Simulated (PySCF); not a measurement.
F₆Si₂, charge -1, doublet, at a GFN2-xTB geometry (a state made from the parent by changing its charge; the spin is typed, not shown lowest); B3LYP/6-31G (PySCF).

Starting point, a job that works:

The PySCF input:
```python
from pyscf import gto, scf, dft

mol = gto.Mole()
mol.atom = '''
F 
Si 1 1.683555
F  2 1.633591 1 92.783137
F  2 1.633591 3 98.863090 1 93.255072
Si 2 2.264172 3 102.394150 1 -161.871712
F  5 1.633591 2 102.394149 3 77.888907
F  5 1.633591 6 98.863090 2 -104.873216
F  5 1.683555 7 92.783137 6 93.255072
'''
mol.basis = '6-31g'
mol.charge = -1
mol.spin = 1
mol.verbose = 4
mol.build()

mf = dft.UKS(mol)
mf.xc = 'b3lyp'
mf.kernel()
```

It converges to -1178.17188 Eh.

Edit:
```diff
 mol.charge = -1
-mol.spin = 1
+mol.spin = 3
 mol.build()
```

Task: What happens when this is run?

Result: The spin was typed as 3, another state of the same parity. The run ends without an error, but with the wrong result: -1177.91855 Eh against -1178.17188 Eh for the correct input (159.0 kcal/mol). Signs: electrons (alpha, beta) 43, 40 in place of 42, 41; <S^2> 3.75 in place of 0.75.

Edit:
```diff
 mf = dft.UKS(mol)
-mf.xc = 'b3lyp'
+mf0 = mf
+mf = mf0.density_fit(auxbasis='def2-universal-jkfit')
+mf0.xc = 'b3lyp'
 mf.kernel()
```

Task: What does the program do after this edit?

Result: xc was set on the first object after density_fit() had made a second one. The run ends without an error, but with the wrong result: -1172.06416 Eh against -1178.17188 Eh for the correct input (6.11 Eh). Signs: functional in use LDA,VWN in place of b3lyp.

Edit:
```diff
 mf.xc = 'b3lyp'
-mf.kernel()
+mf.kernel
+print('E =', mf.e_tot)
```

Task: Predict the outcome of the edited job.

Result: mf.kernel was named but not called. No SCF is run; the script ends without an error and prints an energy of 0.

Edit:
```diff
-mf = dft.UKS(mol)
+mf = dft.RKS(mol)
 mf.xc = 'b3lyp'
```

Task: What does the program do after this edit?

Result: A restricted method was typed for an open shell. The run ends without an error, but with the result of another method (restricted open-shell): -1178.17097 Eh against -1178.17188 Eh for the correct input (0.569 kcal/mol).
